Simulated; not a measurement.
Born–Oppenheimer molecular dynamics of C₃H₉BFOP (16 atoms, charge 0, multiplicity 1). It starts from a relaxed structure.

These are results of RKS PBE-D4/STO-3G, not measurements.

| Item | Value |
| --- | --- |
| ensemble | NVT, Langevin thermostat |
| time step | 0.5 fs |
| steps asked | 213 |
| set temperature | 300 K |
| friction | 0.001 /fs |
| seed | 635425 |

First frame:

```xyz
16
Properties=species:S:1:pos:R:3
C 0.110 -1.739 -0.472
C -0.046 -0.310 0.136
C 1.383 0.390 0.195
O 2.405 -0.423 0.872
B -1.072 0.630 -0.668
F -1.403 0.290 -1.909
P -1.605 2.314 0.058
H -0.798 -2.348 -0.302
H 0.287 -1.683 -1.563
H 0.974 -2.253 -0.009
H -0.379 -0.413 1.194
H 1.769 0.538 -0.841
H 1.265 1.404 0.663
H 1.995 -0.490 1.825
H -1.979 1.785 1.317
H -2.928 2.288 -0.449
```

Q: What does the run give?

A: All steps were run.

* steps done: 213
* time covered: 106.5 fs
* mean temperature over the second half: 139 K
* spread of the potential energy over the second half: 2.7 meV per atom
* mean potential energy of the second half above the start: 15.6 meV per atom

The mean temperature of the second half is 54 % below the set value. A run of 0.11 ps of so small a system gives no equilibrium averages. Limits of this set-up: minimal basis.

Q: What happens to the structure?

A: The same pairs are bonded in the first frame and the last. Pairs count as bonded within 1.25 times the sum of covalent radii (0.12 Å more for H–H). Another seed would give other details.

Q: How do temperature and energy run in time?

A: 
```csv
time (fs),T (K),potential energy less start (eV)
0,281,0.000
5,186,0.176
10,161,0.222
15,155,0.223
20,148,0.227
25,148,0.230
30,159,0.206
35,135,0.259
40,127,0.269
45,170,0.186
50,121,0.292
55,118,0.295
60,117,0.297
65,136,0.271
70,165,0.217
75,176,0.184
80,144,0.236
85,108,0.310
90,124,0.273
95,150,0.222
100,144,0.238
105,144,0.233
```

Time of the run: 6 min on 1 thread of Intel(R) Xeon(R) 6975P-C (Granite Rapids) (shared host), peak memory 0.11 GiB.
